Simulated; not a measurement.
`C=[N][AlH][SiH3]` + HCl → `[SiH3][AlH][Cl]` + `C=N` at 500 K and 1 bar (ligand exchange at the Al–N bond).

Program: an electronic-structure code. Geometries: PBE0-D4/def2-TZVP. ΔE: electronic, gas phase. CCSD(T)/CBS adds triple-zeta CCSD(T) − MP2 to the extrapolated MP2 energy (def2 sets, frozen cores). This one scheme is used for every species. One conformer a species, not always the lowest.

```json
{"species": "`C=[N][AlH][SiH3]`", "CCSD(T)/CBS energy (Eh)": "-627.43666", "H − E (kJ/mol)": "209.0", "S (J/(mol·K))": "423.2"}
{"species": "HCl", "CCSD(T)/CBS energy (Eh)": "-460.38127", "H − E (kJ/mol)": "32.5", "S (J/(mol·K))": "201.9"}
{"species": "`[SiH3][AlH][Cl]`", "CCSD(T)/CBS energy (Eh)": "-993.32756", "H − E (kJ/mol)": "124.2", "S (J/(mol·K))": "389.8"}
{"species": "`C=N`", "CCSD(T)/CBS energy (Eh)": "-94.52360", "H − E (kJ/mol)": "124.2", "S (J/(mol·K))": "249.5"}
```

H − E and S are ideal-gas, rigid-rotor, harmonic terms from PBE0-D4/def2-TZVP, for one conformer and one mirror image of each species. 1 Eh = 2625.50 kJ/mol, R = 8.31446 J/(mol·K).

Q: By hand: ΔE, ΔH, ΔS and ΔG.

A: ΔE = (-993.32756) + (-94.52360) − (-627.43666) − (-460.38127) = -0.03323 Eh = -87.2 kJ/mol. Δ(H − E) = 124.2 + 124.2 − 209.0 − 32.5 = 6.9, so ΔH = -80.3 kJ/mol. ΔS = 389.8 + 249.5 − 423.2 − 201.9 = 14.2 J/(mol·K). ΔG = -80.3 − 500 × (14.2)/1000 = -87.4 kJ/mol.

Q: By hand: the equilibrium constant, and the temperature at which ΔG would vanish if ΔH and ΔS stayed fixed.

A: log₁₀ K = −ΔG/(RT ln 10) = 9.1. ΔH and −TΔS have one sign here, so there is no such temperature.

The number of gas molecules stays the same, so ΔS is small and ΔH decides. A doubt of 5 kJ/mol in ΔE shifts log₁₀ K by 0.5 here. Other conformers and mirror images would add mixing entropy, several J/(mol·K) or more a flexible species. Modes under 60 cm⁻¹, often nearly free rotors, make the harmonic entropy too high. These are equilibria of isolated gas molecules and say nothing of rates. Largest T1 diagnostic: 0.015 (customary marks: 0.02 for closed shells, 0.045 for open ones).

Wall-clock times of runs on species here (2 to 10 atoms): PBE0-D4/def2-TZVP relaxation (4 runs), 0.65 s to 3.9 min each; PBE0-D4/def2-TZVP vibrational analysis (4 runs), 1.5 s to 2.1 min each. They ran on 2 threads of Intel Xeon 6975P-C (where recorded). Some hosts were shared, so the times are rough. The program was a development build.
